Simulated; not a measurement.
Cost and result up the ladder for trans-NiH2(CO)2 (C₂H₂NiO₂) (7 atoms). Total charge 0; singlet. Geometry: PBE0-D4/def2-SVP.

```
atom   x (Å)   y (Å)   z (Å)
  C1   0.870  -1.523  -0.105
  C2  -0.870   1.523   0.105
 Ni3  -0.004  -0.003   0.005
  O4   1.439  -2.503  -0.179
  O5  -1.426   2.511   0.166
  H6  -0.717  -0.321  -1.273
  H7   0.708   0.316   1.282
```

The program on 2 threads of Arm Neoverse V1 on a shared host. Times are rough, and most runs start from the orbitals of an earlier one. PBE0-D4/def2-TZVP serves as the yardstick here, not as an exact answer. Differences are given only for rows in sets of like size (and for xTB, whose basis is part of the method), since another set adds its own error. Binding counts from free atoms at the same level (C triplet, Ni triplet, O triplet, H doublet; other spins of the atoms weren't run), without zero-point energy or a counterpoise term.

Correlated methods freeze 9 core orbitals; core or outer-core shells of Ni are correlated, in sets that lack core-valence functions. The rows differ in basis, and correlated rows in double-zeta sets carry the largest basis error. No other spin state of charge 0 was run. Another isomer (singlet) lies 0.69 eV lower at PBE0-D4/def2-TZVP; other spin states weren't run for this one.

Correlated methods converge slowly with the basis, most of all in double-zeta sets.

| level | functions | wall time | binding energy per atom (eV) | difference from PBE0-D4/def2-TZVP (eV) | remarks |
| --- | --- | --- | --- | --- | --- |
| LDA (SPW92)/def2-TZVP | 181 | 1.4 s | 5.35 | 1.07 | – |
| PBE-D4/def2-SVP | 97 | 1.4 s | 4.79 | – | – |
| PBE0-D4/def2-SVP | 97 | 1.9 s | 4.36 | – | – |
| revPBE-D4/def2-TZVP | 181 | 2.5 s | 4.48 | 0.20 | – |
| PBE-D4/def2-TZVP (with forces) | 181 | 3.2 s | 4.66 | 0.37 | – |
| MP2/def2-TZVP | 181 | 3.6 s | 4.53 | 0.24 | test for broken spin undecided |
| PBE0-D4/def2-TZVP | 181 | 3.8 s | 4.28 | 0.00 | – |
| r2SCAN-D4/def2-TZVP | 181 | 6 s | 4.47 | 0.19 | – |
| B97M-V/def2-TZVP | 181 | 10 s | 4.36 | 0.08 | – |
| CCSD(T)/def2-SVP | 97 | 14 s | 4.08 | – | test for broken spin undecided |
